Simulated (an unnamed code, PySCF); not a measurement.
Gas-phase reaction R1 → P1 + P2, each structure at its B3LYP-D3(BJ)/def2-TZVP stationary point, reached from a drawn start (curvature not checked).
R1, Cl4ORe (SMILES [O]=[Re]([Cl])([Cl])([Cl])[Cl]) (charge 0, multiplicity 2):
```xyz
6

Re     0.14553    -0.00103    -0.00013
Cl    -0.48456     0.00924     2.20328
Cl    -0.48806    -0.00278    -2.20255
O      1.80785    -0.01157    -0.00133
Cl    -0.47639     2.20457    -0.00563
Cl    -0.50445    -2.19844     0.00637
```
P1, Cl3ORe (SMILES [O]=[Re]([Cl])([Cl])[Cl]) (charge 0, multiplicity 3):
```xyz
5

Re     0.1322     0.1303     0.1323
O      1.1076     1.0916     1.1081
Cl     1.2611    -1.2560    -1.2517
Cl    -1.2389     1.2800    -1.2498
Cl    -1.2619    -1.2459     1.2611
```
P2: Cl atom, charge 0, multiplicity 2.

P less R. No zero-point or thermal terms; open shells are unrestricted; no spin–orbit coupling. The spin states of the d-block species are the ones drawn and need not be the lowest.

Codes used: the unnamed code with Gaussian orbitals; PySCF for M06-2X. Each number belongs to the level named beside it. Elements past Kr take the def2 small-core potentials, without spin–orbit coupling.

Task: One of these levels gives 14.03 kcal/mol for the reaction energy. Name it.
A) HF/def2-QZVPP
B) HF/def2-SVP
C) M06-2X/def2-TZVPP
D) wB97X-V/def2-TZVPP

Result: A, HF/def2-QZVPP. The others give 10.14 (HF/def2-SVP), 53.77 (M06-2X/def2-TZVPP), 58.81 (wB97X-V/def2-TZVPP)

Doubts at one or more of the structures used: a spin-contaminated determinant (HF/def2-SVP).
